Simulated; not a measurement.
Polarisability of neutral francium, [Rn] 7s1, at imaginary frequency. Calculated with a radial shooting solver on a logarithmic mesh with Libxc functionals: scalar-relativistic Kohn-Sham, exchange-only LDA, spin-polarised, spherical densities, finite nucleus; open shells are filled with parallel spins first (spin-orbit coupling, left out, can overturn this in heavy ions); Fermi nuclear charge, rms radius 5.6951 fm. Response by self-consistent Sternheimer equations with the Hartree and adiabatic exchange-only LDA kernel, the relativistic mass of each level held fixed and spin-orbit coupling left out.

w (hartree)  alpha1(iw) (bohr^3)  alpha2(iw) (bohr^5)
0.00266                    351.4                12770
0.0143                     332.5                12250
0.0360                     257.4                10010
0.0697                     154.1                 6373
0.118                      83.75                 3420
0.186                      48.39                 1757
0.280                      30.85                919.0
0.413                      20.79                494.4
0.605                      13.90                269.2
0.892                      8.804                143.6
1.35                       5.178                72.09
2.12                       2.800                32.59
3.59                       1.331                12.53
6.94                      0.4870                3.672
17.5                      0.1110               0.6207

Static values: alpha1 = 352.1 bohr^3 (52.18 angstrom^3; uncoupled 433.3), alpha2 = 12790 bohr^5, alpha3 = 502200 bohr^7. C6 = 6017, C8 = 1134000, triple-dipole C9 = 1495000 atomic units. One-pole (London) frequency 4 C6 / (3 alpha1^2) = 0.065 hartree, against 0.075 for minus the highest occupied eigenvalue. Recommended static value: 317.8 bohr^3 (Schwerdtfeger and Nagle, 2023 table).

The calculation behind this took 1.9 s of wall time on one thread (processor not recorded).
